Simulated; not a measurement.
The numbers below are computed, except where a source is named.
Species: Np XXV. Configuration: [Xe] 4f13 6s2 (not the ground configuration).

Level of theory: scalar-relativistic Kohn-Sham, r2SCAN, spin-polarised, spherical densities, finite nucleus; open shells are filled with parallel spins first (spin-orbit coupling, left out, can overturn this in heavy ions); meta-GGA in the generalised Kohn-Sham scheme; Fermi nuclear charge, rms radius 5.7436 fm (a radial shooting solver on a logarithmic mesh with Libxc functionals).

Energy parts (eV):
| part | energy |
|---|---|
| total | -775818.18 |
| kinetic | 916667.13 |
| electron-nucleus | -1923854.58 |
| Hartree | 243757.64 |
| exchange-correlation | -12388.38 |

Orbitals (lengths in bohr, moments of r in powers of bohr; <r^-3> diverges for s and p1/2; r(max) is where P^2 peaks; r(90%) holds 90 % of the orbital's charge):
1s up: occ. 1; eigenvalue (eV) -119798.1; r(max) 0.007970; r(90%) 0.0249; <r^4> 1.852e-07
1s down: occ. 1; eigenvalue (eV) -119798.1; r(max) 0.007970; r(90%) 0.0249; <r^4> 1.852e-07
2s up: occ. 1; eigenvalue (eV) -23052.24; r(max) 0.04750; r(90%) 0.0881; <r^4> 0.00002520
2s down: occ. 1; eigenvalue (eV) -23052.21; r(max) 0.04750; r(90%) 0.0881; <r^4> 0.00002520
2p up: occ. 3; eigenvalue (eV) -19199.32; r(max) 0.04070; <r^-3> 49770; r(90%) 0.0862; <r^4> 0.00002318
2p down: occ. 3; eigenvalue (eV) -19199.29; r(max) 0.04070; <r^-3> 49770; r(90%) 0.0862; <r^4> 0.00002318
3s up: occ. 1; eigenvalue (eV) -6327.633; r(max) 0.1344; r(90%) 0.213; <r^4> 0.0008833
3s down: occ. 1; eigenvalue (eV) -6325.970; r(max) 0.1344; r(90%) 0.213; <r^4> 0.0008827
3p up: occ. 3; eigenvalue (eV) -5256.344; r(max) 0.1374; <r^-3> 12170; r(90%) 0.224; <r^4> 0.001061
3p down: occ. 3; eigenvalue (eV) -5254.579; r(max) 0.1374; <r^-3> 12180; r(90%) 0.224; <r^4> 0.001060
3d up: occ. 5; eigenvalue (eV) -4339.467; r(max) 0.1125; <r^-3> 1336; r(90%) 0.211; <r^4> 0.0008203
3d down: occ. 5; eigenvalue (eV) -4338.121; r(max) 0.1125; <r^-3> 1337; r(90%) 0.211; <r^4> 0.0008194
4s up: occ. 1; eigenvalue (eV) -2080.318; r(max) 0.2982; r(90%) 0.446; <r^4> 0.01724
4s down: occ. 1; eigenvalue (eV) -2077.976; r(max) 0.2983; r(90%) 0.446; <r^4> 0.01726
4p up: occ. 3; eigenvalue (eV) -1725.729; r(max) 0.3185; <r^-3> 3287; r(90%) 0.484; <r^4> 0.02363
4p down: occ. 3; eigenvalue (eV) -1723.560; r(max) 0.3185; <r^-3> 3283; r(90%) 0.484; <r^4> 0.02367
4d up: occ. 5; eigenvalue (eV) -1373.312; r(max) 0.3206; <r^-3> 333.7; r(90%) 0.510; <r^4> 0.02871
4d down: occ. 5; eigenvalue (eV) -1371.156; r(max) 0.3206; <r^-3> 333.1; r(90%) 0.510; <r^4> 0.02878
4f up: occ. 7; eigenvalue (eV) -1005.456; r(max) 0.2764; <r^-3> 76.40; r(90%) 0.516; <r^4> 0.02945
4f down: occ. 6; eigenvalue (eV) -1002.997; r(max) 0.2766; <r^-3> 76.29; r(90%) 0.516; <r^4> 0.02960
5s up: occ. 1; eigenvalue (eV) -881.1800; r(max) 0.6005; r(90%) 0.860; <r^4> 0.2426
5s down: occ. 1; eigenvalue (eV) -880.4549; r(max) 0.6009; r(90%) 0.860; <r^4> 0.2434
5p up: occ. 3; eigenvalue (eV) -757.3403; r(max) 0.6554; <r^-3> 965.2; r(90%) 0.942; <r^4> 0.3482
5p down: occ. 3; eigenvalue (eV) -756.8140; r(max) 0.6558; <r^-3> 962.5; r(90%) 0.942; <r^4> 0.3492
5d up: occ. 0; eigenvalue (eV) -623.8813; r(max) 0.7099; <r^-3> 94.10; r(90%) 1.04; <r^4> 0.5060
5d down: occ. 0; eigenvalue (eV) -623.4323; r(max) 0.7104; <r^-3> 93.89; r(90%) 1.04; <r^4> 0.5075
6s up: occ. 1; eigenvalue (eV) -482.0330; r(max) 1.083; r(90%) 1.46; <r^4> 2.075
6s down: occ. 1; eigenvalue (eV) -481.7156; r(max) 1.084; r(90%) 1.46; <r^4> 2.080
6p up: occ. 0; eigenvalue (eV) -427.9779; r(max) 1.177; <r^-3> 400.5; r(90%) 1.58; <r^4> 2.822
6p down: occ. 0; eigenvalue (eV) -427.7285; r(max) 1.177; <r^-3> 399.5; r(90%) 1.58; <r^4> 2.828

The highest occupied level is 6s down at -481.72 eV. The configuration is held as typed, so some empty levels lie below it. The density falls to 0.001 e/bohr^3 at r = 1.98 bohr. The electron density at the nucleus is 7.472e+06 e/bohr^3 (large components only).

Run on one thread of a shared host, so times are rough (Arm Neoverse N1): 0.33 s of CPU time, 0.33 s wall, 12 iterations on 2189 mesh points.
